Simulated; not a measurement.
Valence configurations of neutral bohrium (all share [Rn]). All-electron calculation, Dirac Kohn-Sham, PBE, spin-unpolarised, spherical densities, finite nucleus; open shells fill j = l - 1/2 first; Fermi nuclear charge, rms radius 5.97 fm (estimated from 0.836 A^(1/3) + 0.57 fm). Program: a radial shooting solver on a logarithmic mesh with Libxc functionals. Energies are relative to 5f14 6d5 7s2; eigenvalues in eV.

| valence | E (eV) | e(5f5/2) | e(5f7/2) | e(6d3/2) | e(6d5/2) | e(7p1/2) |
|---|---|---|---|---|---|---|
| 5f14 6d5 7s2 | 0.000 | -37.031 | -32.952 | -5.018 | -3.435 | - |
| 5f13 6d5 7s2 7p1 | 34.341 | -45.395 | -41.185 | -8.002 | -6.042 | -3.153 |
| 5f12 6d5 7s2 7p2 | 76.184 | -54.124 | -49.781 | -11.195 | -8.867 | -4.075 |
| 5f13 6d6 7s2 | 31.903 | -42.792 | -38.584 | -6.109 | -4.287 | - |
| 5f14 6d4 7s2 7p1 | 1.598 | -39.472 | -35.390 | -6.760 | - | -3.039 |
| 5f10 6d5 7s2 7p4 | 190.42 | -74.759 | -70.145 | -20.200 | -17.100 | -7.346 |
| 5f12 6d6 7s2 7p1 | 71.897 | -51.339 | -47.000 | -9.216 | -7.024 | -3.239 |
| 5f14 6d5 7s1 7p1 | 4.916 | -38.244 | -34.164 | -6.039 | -4.399 | -2.831 |
| 5f14 6d6 7s1 | 3.712 | -36.024 | -31.945 | -4.438 | -2.930 | - |
| 5f14 6d7 | 7.595 | -35.193 | -31.115 | -3.981 | -2.540 | - |

NIST lists [Rn] 5f14 6d5 7s2 as the ground configuration; this level of theory agrees among the configurations tried. The energies are those of spherical spin-averaged densities, not of single terms.

Timing: 10 timed runs behind this needed 0.28 to 0.3 s of wall time each (median 0.3 s), on one thread (processor not recorded).
